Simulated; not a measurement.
`CC1B[SiH2]1`. The species carries charge 0 and has multiplicity 1.

```xyz
11

C     0.2415   -1.5480    0.2084
C    -0.0976   -0.0988    0.4437
B     0.8679    1.0254    0.4898
Si   -0.5521    1.6428   -0.6022
H     0.2014   -2.1038    1.1510
H    -0.4639   -2.0235   -0.4786
H     1.2451   -1.6598   -0.2031
H    -1.1182    0.0288    0.8229
H     2.0554    1.0331    0.4326
H    -1.9601    1.8508   -0.1938
H    -0.4194    1.8530   -2.0706
```

(1) List the harmonic frequencies (cm⁻¹, unscaled) at PBE0-D4/def2-TZVP. (An estimate is asked.)

(2) Is this a minimum?

(3) Give the ideal-gas thermochemistry at 298.15 K and 1 bar (rigid rotor, harmonic oscillator; point group C1, symmetry number 1).

Results:

(1) The calculation gave: 145, 183, 280, 338, 498, 556, 605, 676, 746, 792, 895, 926, 980, 1037, 1067, 1208, 1390, 1396, 1480, 1486, 2205, 2252, 2684, 3038, 3077, 3099, 3137.

(2) Yes, all 27 modes are real.

(3) Zero-point energy 216.4 kJ/mol; H(298) − E = 234.6 kJ/mol; entropy 312.3 J/(mol·K), of which translation 161.8, rotation 105.0, vibration 45.4; G(298) − E = 141.5 kJ/mol.

Wall-clock times of runs on this molecule (11 atoms): PBE0-D4/def2-TZVP relaxation, 45 s; PBE0-D4/def2-TZVP vibrational analysis, 3.4 min. They ran on 2 threads of Arm Neoverse V1. The hosts were shared with other jobs. The program was a development build.
